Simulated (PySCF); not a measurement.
# Does the structure fit the spectrum?

A compound C₅H₇ClN₂Si gives the data below (simulated from a calculation) and was assigned the structure `Cc1cnnc([SiH3])c1Cl`.

¹³C{¹H} NMR (computed): δ 174.4 (CH2, 2C), 113.0 (C), 81.9 (C), 5.6 (CH3).

¹H NMR (600 MHz, computed): δ 8.78 (m, 2H), 8.62 (m, 2H), 2.09 (s, 3H).

Computed data (PySCF): GFN2-xTB geometry, PBE0/pcSseg-1 with gauge-including orbitals. Relativity neglected, one computed conformer, one averaged value for each set of equivalent atoms, gas phase.

Shifts are taken against calculated references (same method and geometry level): ¹H and ¹³C vs TMS.

Problem. Compare with the shifts computed for the proposed structure, pairing carbons in order of shift.

Solution. Atom-mapped SMILES (the numbers label the heavy atoms): `[CH3:1][c:2]1[cH:3][n:4][n:5][c:6]([SiH3:7])[c:8]1[Cl:9]`; H(Xn) means a hydrogen on atom n.

| atom | computed for proposal | given list | difference |
| --- | --- | --- | --- |
| C6 | 166.4 | 174.4 | -8.0 |
| C8 | 156.8 | 174.4 | -17.6 |
| C3 | 155.6 | 113.0 | +42.6 |
| C2 | 137.7 | 81.9 | +55.8 |
| C1 | 18.8 | 5.6 | +13.2 |

The rms difference is 33.1 ppm and the largest +55.8 ppm at C2 (substituted aromatic carbon). The proposal also would give 5 carbon signals, not 4. The carbon types in order of shift don't match either: C, C, CH, C, CH3 for the proposal against CH2, CH2, C, C, CH3 in the data. The proposal doesn't fit.

Problem. Which isomer fits?

Solution. SMILES C=N[Si](Cl)(C#CC)N=C.

Carbon types of the structure: 2 × C, 2 × CH2, 1 × CH3, which accounts for all hydrogens. δC 174.4: C=N carbon. δC 113.0, 81.9: alkyne carbon. δC 5.6: propargylic methyl carbon; a saturated carbon with 1 carbon neighbour and no heteroatom attached. δH 8.78, 8.62: hydrogen on a C=N carbon.

Other isomers checked: ClC[SiH2]c1ccncn1 (rms 33.9 ppm).

The shifts were computed for this structure.

Shifts are as computed. Against solution values, carbons near 30 ppm lie about +3 ppm off and those near 130 ppm about +5 ppm. Of 1309 compounds with measured shifts, 239 miss one by over three times the rms of a fit or turn the order of signals round; such compounds aren't used in these exercises. No couplings were computed; multiplicities are counted from neighbouring protons, with m where these are inequivalent, close in shift, in a saturated or five-membered ring or joined by F or P, and br s for small geminal =CH2 splittings.

Run times: 3 timed runs behind this (PBE0/pcSseg-1 NMR shielding; inputs of 16 atoms) needed 65 to 94 s of wall time each, on one thread of Arm Neoverse N1 or Intel Xeon at 2.5 GHz. The hosts were shared with other jobs.
